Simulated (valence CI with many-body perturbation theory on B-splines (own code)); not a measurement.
Forbidden lines of Ts¹²⁺

Method: valence CI with perturbative core correlation (CI+MBPT): five valence electrons over a frozen Dirac-Fock core [Rn] 5f14, radial functions for each j: 7 s, 7 p, 8 d, 6 f, 4 g, 1 h, with the one-electron correlation potential Σ1, the two-electron term Σ2, the three-electron term Σ3, Breit, model QED; selected CI, second order for the rest, scaled by the run's own slope (own B-spline code, finite nucleus).

No measured spectrum was set against this ion. As an estimate, terms of the open shell hold to 2 to 4 % of their energy, and close levels can change places. Among the levels kept, up to 1200 cm⁻¹ of a level comes from second order outside the variational space, and about a tenth of that is noise between levels of different J, which matters for small intervals. Excitations out of the core, of the other parity, are not computed and may begin above about 47.8 eV (a cautious bound); beyond it only levels of the ground parity were kept, without lifetimes. The start configuration was taken from a lighter ion of the sequence.

Lines 51 to 100 of 120 in falling wavelength, among levels below 47.763 eV, chosen from the decays that carry over 1 % of a level's rate. Wavelengths and rates use the calculated energies, so an error of 2000 cm⁻¹ moves a line at 1609 Å by 3.2 % and its rate by three times that or more. Electric multipoles are in the length gauge, E1 and E2 with the static RPA response of the core. S is in atomic units (e²a₀⁴ for E2 and M2, e²a₀⁶ for E3), for M1 in squared Bohr magnetons. Weak lines are less certain than strong ones. Lines between different terms over intervals too small for the method are left out, as are lines whose strength nearly cancels.

Levels are named by their leading jj configuration (3d3/2^4 stands for four electrons in 3d with j = 3/2), which in mixed levels can hold well under half, so a name can repeat and another be missing. Letters in brackets count levels of one name in rising energy.

| λ vac (Å) | Upper | Lower | Type | A (s⁻¹) | S (a.u.) |
| --- | --- | --- | --- | --- | --- |
| 1615 | (6d3/2^2 6d5/2^3) J=5/2 [a] | (6d3/2^3 6d5/2^2) J=5/2 [a] | M1 | 8.77e+03 | 8.22e+00 |
| 1609 | (6d3/2^3 6d5/2^2) J=7/2 [a] | (6d3/2^4 6d5/2) J=5/2 | M1 | 2.14e+03 | 2.65e+00 |
| 1582 | (6d3/2^2 6d5/2^3) J=3/2 [b] | (6d3/2^3 6d5/2^2) J=7/2 [b] | E2 | 3.69e+01 | 1.31e+00 |
| 1574 | (6d3/2^3 6d5/2^2) J=3/2 [a] | (6d3/2^4 6d5/2) J=5/2 | M1 | 4.92e+03 | 2.85e+00 |
| 1573 | (6d3/2 6d5/2^4) J=7/2 [a] | (6d3/2^2 6d5/2^3) J=5/2 [b] | M1 | 1.78e+03 | 2.06e+00 |
| 1568 | (6d3/2^2 6d5/2^3) J=13/2 | (6d3/2^3 6d5/2^2) J=11/2 | M1 | 7.39e+02 | 1.48e+00 |
| 1544 | (6d3/2 6d5/2^4) J=5/2 [a] | (6d3/2^2 6d5/2^3) J=7/2 [a] | M1 | 2.03e+03 | 1.66e+00 |
| 1530 | (6d3/2^2 6d5/2^3) J=5/2 [d] | (6d3/2^2 6d5/2^3) J=5/2 [a] | M1 | 6.25e+02 | 4.99e-01 |
| 1529 | (6d3/2^2 6d5/2^3) J=3/2 [a] | (6d3/2^3 6d5/2^2) J=3/2 [a] | M1 | 4.27e+03 | 2.27e+00 |
| 1529 | (6d3/2 6d5/2^4) J=3/2 [a] | (6d3/2^2 6d5/2^3) J=5/2 [b] | M1 | 1.53e+03 | 8.11e-01 |
| 1514 | (6d3/2^2 6d5/2^3) J=5/2 [b] | (6d3/2^3 6d5/2^2) J=3/2 [a] | M1 | 7.42e+02 | 5.73e-01 |
| 1514 | (6d3/2 6d5/2^4) J=3/2 [a] | (6d3/2^2 6d5/2^3) J=3/2 [a] | M1 | 5.20e+03 | 2.68e+00 |
| 1509 | (6d3/2^2 6d5/2^3) J=7/2 [b] | (6d3/2^3 6d5/2^2) J=5/2 [b] | M1 | 5.90e+01 | 6.01e-02 |
| 1491 | (6d3/2^2 6d5/2^3) J=3/2 [b] | (6d3/2^3 6d5/2^2) J=1/2 | M1 | 4.74e+02 | 2.33e-01 |
| 1483 | (6d3/2^2 6d5/2^3) J=5/2 [b] | (6d3/2^3 6d5/2^2) J=7/2 [a] | M1 | 1.59e+03 | 1.15e+00 |
| 1472 | (6d3/2^2 6d5/2^3) J=5/2 [c] | (6d3/2^3 6d5/2^2) J=5/2 [b] | M1 | 1.70e+02 | 1.21e-01 |
| 1467 | (6d3/2^2 6d5/2^3) J=9/2 [b] | (6d3/2^3 6d5/2^2) J=9/2 | M1 | 3.76e+03 | 4.39e+00 |
| 1459 | (6d3/2^2 6d5/2^3) J=7/2 [b] | (6d3/2^3 6d5/2^2) J=9/2 | M1 | 1.15e+03 | 1.06e+00 |
| 1438 | (6d3/2^2 6d5/2^3) J=3/2 [b] | (6d3/2^3 6d5/2^2) J=5/2 [b] | M1 | 1.00e+03 | 4.43e-01 |
| 1434 | (6d3/2 6d5/2^4) J=7/2 [a] | (6d3/2^2 6d5/2^3) J=9/2 [a] | M1 | 3.72e+03 | 3.25e+00 |
| 1432 | (6d3/2 6d5/2^4) J=3/2 [a] | (6d3/2^2 6d5/2^3) J=1/2 [a] | M1 | 4.24e+03 | 1.85e+00 |
| 1431 | (6d3/2^2 6d5/2^3) J=7/2 [c] | (6d3/2^3 6d5/2^2) J=7/2 [b] | M1 | 1.54e+03 | 1.34e+00 |
| 1426 | (6d3/2^3 6d5/2^2) J=9/2 | (6d3/2^4 6d5/2) J=5/2 | E2 | 9.00e+00 | 4.73e-01 |
| 1405 | (6d3/2^2 6d5/2^3) J=7/2 [a] | (6d3/2^3 6d5/2^2) J=5/2 [a] | M1 | 1.24e+03 | 1.02e+00 |
| 1386 | (6d3/2^2 6d5/2^3) J=1/2 [b] | (6d3/2^3 6d5/2^2) J=1/2 | M1 | 2.15e+03 | 4.25e-01 |
| 1386 | (6d3/2^2 6d5/2^3) J=9/2 [b] | (6d3/2^3 6d5/2^2) J=11/2 | M1 | 1.21e+03 | 1.20e+00 |
| 1381 | (6d3/2^3 6d5/2^2) J=5/2 [b] | (6d3/2^4 6d5/2) J=5/2 | M1 | 8.05e+01 | 4.71e-02 |
| 1381 | (6d3/2^3 6d5/2^2) J=5/2 [b] | (6d3/2^4 6d5/2) J=5/2 | E2 | 4.63e+01 | 1.25e+00 |
| 1356 | (6d3/2 6d5/2^4) J=7/2 [a] | (6d3/2^2 6d5/2^3) J=7/2 [a] | M1 | 3.15e+03 | 2.33e+00 |
| 1351 | (6d3/2 6d5/2^4) J=5/2 [a] | (6d3/2^2 6d5/2^3) J=5/2 [a] | M1 | 1.16e+04 | 6.36e+00 |
| 1336 | (6d3/2^3 6d5/2^2) J=1/2 | (6d3/2^4 6d5/2) J=5/2 | E2 | 2.90e+00 | 2.20e-02 |
| 1313 | (6d3/2^2 6d5/2^3) J=9/2 [b] | (6d3/2^3 6d5/2^2) J=7/2 [a] | M1 | 1.17e+03 | 9.85e-01 |
| 1313 | (6d3/2^2 6d5/2^3) J=7/2 [c] | (6d3/2^3 6d5/2^2) J=5/2 [b] | M1 | 7.33e+02 | 4.92e-01 |
| 1307 | (6d3/2^2 6d5/2^3) J=7/2 [b] | (6d3/2^3 6d5/2^2) J=7/2 [a] | M1 | 6.26e+01 | 4.15e-02 |
| 1306 | (6d3/2^2 6d5/2^3) J=3/2 [c] | (6d3/2^3 6d5/2^2) J=3/2 [b] | M1 | 8.46e+02 | 2.79e-01 |
| 1302 | (6d3/2^2 6d5/2^3) J=5/2 [c] | (6d3/2^3 6d5/2^2) J=3/2 [a] | M1 | 9.82e+02 | 4.82e-01 |
| 1279 | (6d3/2^2 6d5/2^3) J=5/2 [c] | (6d3/2^3 6d5/2^2) J=7/2 [a] | M1 | 2.59e+03 | 1.21e+00 |
| 1275 | (6d3/2^2 6d5/2^3) J=3/2 [b] | (6d3/2^3 6d5/2^2) J=3/2 [a] | M1 | 1.07e+03 | 3.29e-01 |
| 1274 | (6d3/2^2 6d5/2^3) J=7/2 [c] | (6d3/2^3 6d5/2^2) J=9/2 | M1 | 1.25e+03 | 7.65e-01 |
| 1270 | (6d3/2^3 6d5/2^2) J=7/2 [b] | (6d3/2^4 6d5/2) J=5/2 | M1 | 8.21e+01 | 4.99e-02 |
| 1260 | (6d3/2^2 6d5/2^3) J=9/2 [c] | (6d3/2^3 6d5/2^2) J=7/2 [b] | M1 | 1.46e+03 | 1.08e+00 |
| 1243 | (6d3/2^2 6d5/2^3) J=5/2 [d] | (6d3/2^3 6d5/2^2) J=3/2 [b] | M1 | 1.31e+03 | 5.59e-01 |
| 1239 | (6d3/2^2 6d5/2^3) J=3/2 [a] | (6d3/2^3 6d5/2^2) J=5/2 [a] | M1 | 2.98e+03 | 8.39e-01 |
| 1205 | (6d3/2 6d5/2^4) J=7/2 [a] | (6d3/2^2 6d5/2^3) J=5/2 [a] | M1 | 4.94e+02 | 2.56e-01 |
| 1198 | (6d3/2^2 6d5/2^3) J=1/2 [b] | (6d3/2^3 6d5/2^2) J=3/2 [a] | M1 | 2.99e+03 | 3.81e-01 |
| 1178 | (6d3/2 6d5/2^4) J=3/2 [a] | (6d3/2^2 6d5/2^3) J=5/2 [a] | M1 | 1.16e+03 | 2.81e-01 |
| 1136 | (6d3/2^2 6d5/2^3) J=9/2 [c] | (6d3/2^3 6d5/2^2) J=9/2 | E2 | 4.28e+01 | 7.23e-01 |
| 1105 | (6d3/2^2 6d5/2^3) J=7/2 [b] | (6d3/2^3 6d5/2^2) J=5/2 [a] | M1 | 2.91e+01 | 1.17e-02 |
| 1087 | (6d3/2^2 6d5/2^3) J=9/2 [c] | (6d3/2^3 6d5/2^2) J=11/2 | M1 | 3.86e+02 | 1.84e-01 |
| 1077 | (6d3/2^2 6d5/2^3) J=3/2 [c] | (6d3/2^3 6d5/2^2) J=7/2 [b] | E2 | 1.25e+02 | 6.48e-01 |

Time and hardware: the run behind this needed 23 min of wall time on one thread of Intel Xeon at 2.3 GHz. The host was shared with other jobs, which can slow a run.
